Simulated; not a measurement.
Reactions of `Cl[BH][ZnH]`.

Computed with an electronic-structure code on PBE0-D4/def2-TZVP structures; ΔE is electronic, products minus reactants. CCSD(T)/CBS adds triple-zeta CCSD(T) − MP2 to the extrapolated MP2 energy (def2 sets, frozen cores). This one scheme is used for every species. Functionals use def2-TZVPP. Scalar relativity is left out up to krypton. Each species was taken in one conformer, which may not be the lowest.

| reaction | CCSD(T)/CBS(def2) (kcal/mol) |
| --- | --- |
| `Cl[BH][ZnH]` + CH₃NH₂ → `CNBCl` + `[ZnH2]` | -40.0 |
| `Cl[BH][ZnH]` + `C[SiH](F)C#N` → `C[SiH](F)[ZnH]` + `N#CBCl` | -4.6 |
| `Cl[BH][ZnH]` + `C[SiH3]` → `C[SiH2][BH][ZnH]` + HCl | 26.5 |
| `Cl[BH][ZnH]` + silanol → `O[SiH2][BH][ZnH]` + HCl | 24.9 |
| `Cl[BH][ZnH]` + silanol → `[SiH3][O][ZnH]` + `BCl` | ? |
| `Cl[BH][ZnH]` + `FC([SiH3])S` → `F[CH]([SiH3])[ZnH]` + `SBCl` | -28.9 |
| `Cl[BH][ZnH]` + CH₃OH → `[ZnH2]` + `COBCl` | -39.5 |
| `Cl[BH][ZnH]` + `O[SiH2][SiH3]` → `[SiH3][SiH2]OBCl` + `[ZnH2]` | ? |

(1) Fill in the missing values. (Estimate.)

Largest T1 diagnostic: 0.016, for `[ZnH2]`.

## Answers

(1) The program gave: `Cl[BH][ZnH]` + silanol → `[SiH3][O][ZnH]` + `BCl`: -24.2 kcal/mol; `Cl[BH][ZnH]` + `O[SiH2][SiH3]` → `[SiH3][SiH2]OBCl` + `[ZnH2]`: -38.6 kcal/mol.

Wall times of runs on species here (2 to 11 atoms): PBE0-D4/def2-TZVPP single point (21 runs), 0.2 to 4.1 s each; PBE0-D4/def2-TZVP vibrational analysis (17 runs), 1.5 s to 3.3 min each. They ran on 2 to 4 threads of various AMD EPYC, Arm Neoverse and Intel Xeon processors (where recorded). Some hosts were shared with other jobs. The program was a development build.
